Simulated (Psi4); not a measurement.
The Psi4 input:
```
memory 2 GB

molecule mol {
1 2
  S    -0.038558   -0.027100    0.090730
  H    -0.039266    0.989628   -0.810837
  H     0.039608   -0.951777   -0.892710
}

set basis sto-3g
set reference uks

optimize('b3lyp')
print_variables()
```

What does this run give for the <S^2>, total energy at the end of the optimisation?


```
Quantity                                             Result
-------------------------------------------  --------------
<S^2>                                                 0.752
total energy at the end of the optimisation  -394.662472 Ha
```

These values belong to the state on which the SCF converged, which isn't shown to be the lowest.
